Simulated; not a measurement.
Consider the substitution at a C–C bond: `C=CC=S` + `CBO` → `C=COBC` + `C=S`.

Gas-phase electronic energies from the program, PBE0-D4/def2-TZVP geometries. CCSD(T)/CBS adds triple-zeta CCSD(T) − MP2 to the extrapolated MP2 energy (def2 sets, frozen cores). This one scheme is used for every species. Each species was taken in one conformer, which may not be the lowest.

`C=CC=S`:

Cartesian coordinates in Å:
```
C -0.792 -0.896 0.420
C 0.371 -0.291 0.159
C 0.429 0.999 -0.484
S 1.787 1.803 -0.838
H -1.736 -0.432 0.154
H -0.835 -1.864 0.903
H 1.318 -0.751 0.423
H -0.542 1.433 -0.736
```

`CBO`:

```xyz
8

C    -0.761   -0.155   -0.640
B     0.511   -0.093    0.259
O     0.624    0.890    1.187
H    -1.480    0.638   -0.428
H    -1.260   -1.124   -0.521
H    -0.479   -0.102   -1.698
H     1.404   -0.897    0.154
H     1.441    0.842    1.688
```

`C=COBC`:

```xyz
12

C    -0.289   -1.813    0.419
C     0.027   -1.305   -0.760
O     0.920   -0.297   -0.961
B     0.858    0.960   -0.442
C    -0.325    1.522    0.406
H    -0.977   -2.646    0.475
H     0.130   -1.428    1.340
H    -0.365   -1.702   -1.691
H     1.816    1.631   -0.708
H    -0.586    2.526    0.059
H     0.010    1.653    1.443
H    -1.219    0.898    0.421
```

`C=S`:

Cartesian coordinates in Å:
```
C -0.052 0.060 0.075
S 0.710 -0.821 -1.020
H -0.227 -0.298 1.090
H -0.431 1.059 -0.145
```

| species | CCSD(T)/CBS(def2) energy (Eh) |
| --- | --- |
| `C=CC=S` | -514.29239 |
| `CBO` | -141.08489 |
| `C=COBC` | -218.35455 |
| `C=S` | -436.98974 |

Question: Work out ΔE.

Answer: ΔE = (-218.35455) + (-436.98974) − (-514.29239) − (-141.08489) = 0.03299 Eh = +20.7 kcal/mol.

Largest T1 diagnostic among the species: 0.016.

Wall times of runs on species here (4 to 12 atoms): PBE0-D4/def2-TZVP relaxation (4 runs), 3.9 to 26 s each on 2 to 4 threads; PBE0-D4/def2-TZVP vibrational analysis (3 runs), 12 to 96 s each on 2 threads. The processor was Arm Neoverse V1 (where recorded). Some hosts were shared with other jobs. The program was a development build.
